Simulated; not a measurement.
The numbers below are computed, except where a source is named.
All-electron atom: Es33+ in [Kr] 4d10 4f14 5s2 5p4. Level of theory: scalar-relativistic Kohn-Sham, exchange-only LDA, spin-polarised, spherical densities, point nucleus; open shells are filled with parallel spins first (spin-orbit coupling, left out, can overturn this in heavy ions) (a radial shooting solver on a logarithmic mesh with Libxc functionals).

Radial electron density D(r) = 4 pi r^2 rho(r):

| r (bohr) | D(r) (e/bohr) | spin D(r) |
|---|---|---|
| 0.000509 | 14.51 | -0.000114 |
| 0.0005785 | 17.07 | -0.000128 |
| 0.0006575 | 20.05 | -0.000140 |
| 0.0007532 | 23.73 | -0.000151 |
| 0.0008561 | 27.73 | -0.000155 |
| 0.000973 | 32.31 | -0.000148 |
| 0.001106 | 37.52 | -0.000123 |
| 0.001267 | 43.80 | -0.0000657 |
| 0.00144 | 50.45 | 0.0000360 |
| 0.001637 | 57.83 | 0.000209 |
| 0.00186 | 65.93 | 0.000490 |
| 0.002131 | 75.25 | 0.000968 |
| 0.002422 | 84.61 | 0.00167 |
| 0.002753 | 94.37 | 0.00274 |
| 0.003129 | 104.3 | 0.00433 |
| 0.003585 | 114.7 | 0.00687 |
| 0.004074 | 123.9 | 0.0104 |
| 0.00463 | 132.2 | 0.0155 |
| 0.005263 | 139.0 | 0.0229 |
| 0.006029 | 144.1 | 0.0340 |
| 0.006853 | 146.6 | 0.0486 |
| 0.007788 | 146.6 | 0.0687 |
| 0.008852 | 144.2 | 0.0957 |
| 0.01006 | 140.0 | 0.131 |
| 0.01153 | 134.4 | 0.179 |
| 0.0131 | 129.8 | 0.234 |
| 0.01489 | 127.2 | 0.299 |
| 0.01692 | 128.5 | 0.369 |
| 0.01939 | 135.3 | 0.443 |
| 0.02204 | 146.9 | 0.499 |
| 0.02504 | 162.2 | 0.530 |
| 0.02846 | 178.5 | 0.519 |
| 0.03261 | 192.4 | 0.450 |
| 0.03706 | 198.4 | 0.331 |
| 0.04212 | 195.2 | 0.181 |
| 0.04788 | 184.0 | 0.0471 |
| 0.05485 | 168.4 | -0.00660 |
| 0.06234 | 157.6 | 0.0875 |
| 0.07085 | 156.5 | 0.335 |
| 0.08053 | 166.4 | 0.667 |
| 0.09226 | 182.6 | 0.940 |
| 0.1049 | 192.4 | 0.943 |
| 0.1192 | 187.8 | 0.641 |
| 0.1355 | 168.1 | 0.197 |
| 0.154 | 142.4 | -0.0319 |
| 0.1764 | 123.7 | 0.302 |
| 0.2005 | 122.2 | 1.09 |
| 0.2278 | 131.7 | 1.80 |
| 0.259 | 138.7 | 1.80 |
| 0.2967 | 130.6 | 0.925 |
| 0.3372 | 107.8 | 0.0707 |
| 0.3832 | 79.15 | 0.244 |
| 0.4356 | 54.42 | 1.79 |
| 0.499 | 36.65 | 4.01 |
| 0.5672 | 25.72 | 5.20 |
| 0.6446 | 17.11 | 4.81 |
| 0.7326 | 9.822 | 3.30 |
| 0.8394 | 4.286 | 1.61 |
| 0.954 | 1.491 | 0.597 |
| 1.084 | 0.3815 | 0.160 |
| 1.232 | 0.06922 | 0.0300 |
| 1.412 | 0.007395 | 0.00329 |
| 1.605 | 0.0005758 | 0.000261 |

D(r) has 4 maxima, at r = 0.00731, 0.0380, 0.108, 0.261 bohr, and minima at 0.0153, 0.0675, 0.190 bohr, inside which lie 1.81, 10.76, 30.33 electrons.

The calculation behind this took 0.29 s on one thread (processor not recorded).
